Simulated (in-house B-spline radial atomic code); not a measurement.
Ionisation energies with and without relativity, with size and susceptibility from the Dirac run. Dirac energy differences include first-order Breit, QED and recoil terms. NIST's values go from ground level to ground level; the uncertainty of those that are theory runs from under 0.1 % in few-electron ions to several per cent in heavy many-electron ones. Computed with an all-electron radial atomic-structure program (B-spline basis): non-relativistic Hartree-Fock and Dirac-Hartree-Fock, averages of the configuration (point nuclei without relativity, finite nuclei with it).

For ions that NIST doesn't list, the configuration is carried over from the isoelectronic series.

```json
{"ion": "F3+", "configuration": "[He] 2s2 2p2", "configuration after": "[He] 2s2 2p1", "ionisation non-relativistic (eV)": "85.18", "ionisation Dirac Breit and QED (eV)": "85.17", "tabulated value (eV)": "87.175", "tabulated kind": "semi-empirical", "radius at density 0.001 (bohr)": "2.236", "diamagnetic susceptibility (10⁻⁶ cm³/mol)": "-2.8289"}
{"ion": "At3+", "configuration": "[Xe] 4f14 5d10 6s2 6p2", "configuration after": "[Xe] 4f14 5d10 6s2 6p1", "ionisation non-relativistic (eV)": "35.74", "ionisation Dirac Breit and QED (eV)": "36.67", "tabulated value (eV)": "39.65", "tabulated kind": "semi-empirical", "radius at density 0.001 (bohr)": "3.791", "diamagnetic susceptibility (10⁻⁶ cm³/mol)": "-37.221"}
{"ion": "Lr3+", "configuration": "[Rn] 5f14", "configuration after": "[Rn] 5f13", "ionisation non-relativistic (eV)": "?", "ionisation Dirac Breit and QED (eV)": "?", "tabulated value (eV)": "?", "tabulated kind": "semi-empirical", "radius at density 0.001 (bohr)": "?", "diamagnetic susceptibility (10⁻⁶ cm³/mol)": "?"}
{"ion": "Db3+", "configuration": "[Rn] 5f14 6d2", "configuration after": "[Rn] 5f14 6d1", "ionisation non-relativistic (eV)": "?", "ionisation Dirac Breit and QED (eV)": "?", "tabulated value (eV)": "?", "tabulated kind": "tabulated theory", "radius at density 0.001 (bohr)": "?", "diamagnetic susceptibility (10⁻⁶ cm³/mol)": "?"}
{"ion": "Sg3+", "configuration": "[Rn] 5f14 6d3", "configuration after": "[Rn] 5f14 6d2", "ionisation non-relativistic (eV)": "35.24", "ionisation Dirac Breit and QED (eV)": "33.22", "tabulated value (eV)": "35.5", "tabulated kind": "semi-empirical", "radius at density 0.001 (bohr)": "3.649", "diamagnetic susceptibility (10⁻⁶ cm³/mol)": "-40.794"}
{"ion": "Hs3+", "configuration": "[Rn] 5f14 6d4 7s1", "configuration after": "[Rn] 5f14 6d4", "ionisation non-relativistic (eV)": "-", "ionisation Dirac Breit and QED (eV)": "36.05", "tabulated value (eV)": "37.7", "tabulated kind": "semi-empirical", "radius at density 0.001 (bohr)": "3.798", "diamagnetic susceptibility (10⁻⁶ cm³/mol)": "-43.816"}
{"ion": "Fl3+", "configuration": "[Rn] 5f14 6d10 7s1", "configuration after": "[Rn] 5f14 6d9 7s1", "ionisation non-relativistic (eV)": "53.76", "ionisation Dirac Breit and QED (eV)": "49.34", "tabulated value (eV)": "-", "tabulated kind": "-", "radius at density 0.001 (bohr)": "3.498", "diamagnetic susceptibility (10⁻⁶ cm³/mol)": "-44.161"}
```

Fill in the row of Lr3+.

ionisation non-relativistic (eV): 54.05; ionisation Dirac Breit and QED (eV): 42.72; tabulated value (eV): 43.6; radius at density 0.001 (bohr): 3.208; diamagnetic susceptibility (10⁻⁶ cm³/mol): -36.537.

Fill in the row of Db3+.

ionisation non-relativistic (eV): 33.40; ionisation Dirac Breit and QED (eV): 31.46; tabulated value (eV): 33; radius at density 0.001 (bohr): 3.605; diamagnetic susceptibility (10⁻⁶ cm³/mol): -39.769.

Time and hardware: 27 timed runs behind this took 0.02 to 2.3 s of wall time each (median 0.81 s), on one thread (processor not recorded).
